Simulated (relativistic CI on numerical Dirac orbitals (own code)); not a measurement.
## Inner-shell lines of Bk⁷³⁺

Method of calculation: Dirac-Coulomb-Breit CI, orbitals from a KLI potential per configuration, model QED (radiative potential, 1s self-energy scaled to tabulated hydrogen-like ionisation energies), unscaled Slater integrals (own radial code, finite nucleus).

CI space (outside the closed core 1s2 2s2 3s2 3p6): 2p⁶3d⁶, 2p⁵3d⁷, 2p⁵3d⁶4s. Levels of other configurations are missing.

The table holds the strongest lines. The upper levels have an inner-shell vacancy. Auger decay, open to those above the ionisation limit, is not computed, and radiative decays to configurations outside the model are missing too. Absolute energies can be off by a few tenths of a per cent, so close lines can change order. LS names give the leading component, which can be well under half, for lower levels too. Brackets number the levels in order of energy.

```tsv
E (eV)	Upper	Lower	A (s⁻¹)	gA (s⁻¹)
15695.2	2p⁵3d⁷ ³G°5 [55]	2p⁶3d⁶ ³G5 [8]	2.99e+15	3.29e+16
15702.0	2p⁵3d⁷ ³H°6 [59]	2p⁶3d⁶ ³H6 [6]	4.20e+15	5.46e+16
15708.4	2p⁵3d⁷ ³D°3 [56]	2p⁶3d⁶ ⁵D3 [5]	4.27e+15	2.99e+16
15710.9	2p⁵3d⁷ ³F°4 [42]	2p⁶3d⁶ ³F4 [1]	6.56e+15	5.90e+16
15713.8	2p⁵3d⁷ ¹G°4 [74]	2p⁶3d⁶ ¹G4 [12]	3.32e+15	2.99e+16
15716.7	2p⁵3d⁷ ³F°3 [104]	2p⁶3d⁶ ¹G4 [31]	4.80e+15	3.36e+16
15724.9	2p⁵3d⁷ ¹H°5 [94]	2p⁶3d⁶ ¹I6 [21]	6.44e+15	7.08e+16
15726.7	2p⁵3d⁷ ³D°3 [101]	2p⁶3d⁶ ³F4 [27]	6.01e+15	4.21e+16
15727.0	2p⁵3d⁷ ³D°3 [44]	2p⁶3d⁶ ³F4 [1]	7.21e+15	5.05e+16
15727.6	2p⁵3d⁷ ³G°4 [93]	2p⁶3d⁶ ³H5 [20]	5.69e+15	5.12e+16
15731.6	2p⁵3d⁷ ³F°4 [70]	2p⁶3d⁶ ³G5 [8]	6.30e+15	5.67e+16
15732.7	2p⁵3d⁷ ³G°5 [69]	2p⁶3d⁶ ³H6 [6]	6.28e+15	6.91e+16
15734.3	2p⁵3d⁷ ³G°3 [65]	2p⁶3d⁶ ⁵D4 [4]	6.56e+15	4.59e+16
15735.7	2p⁵3d⁷ ³G°3 [95]	2p⁶3d⁶ ³H4 [18]	3.94e+15	2.76e+16
20422.2	2p⁵3d⁷ ³F°3 [346]	2p⁶3d⁶ ¹G4 [12]	4.31e+15	3.02e+16
20426.9	2p⁵3d⁷ ³G°5 [342]	2p⁶3d⁶ ³H6 [6]	4.35e+15	4.78e+16
20431.8	2p⁵3d⁷ ³I°6 [354]	2p⁶3d⁶ ¹I6 [21]	2.82e+15	3.66e+16
20442.3	2p⁵3d⁷ ³H°4 [355]	2p⁶3d⁶ ³H4 [18]	3.38e+15	3.04e+16
20449.1	2p⁵3d⁷ ¹G°4 [372]	2p⁶3d⁶ ¹G4 [31]	5.60e+15	5.04e+16
20451.6	2p⁵3d⁷ ³G°5 [359]	2p⁶3d⁶ ¹I6 [21]	3.91e+15	4.30e+16
```

Run time: the calculation behind this took 2 s on one thread (processor not recorded).
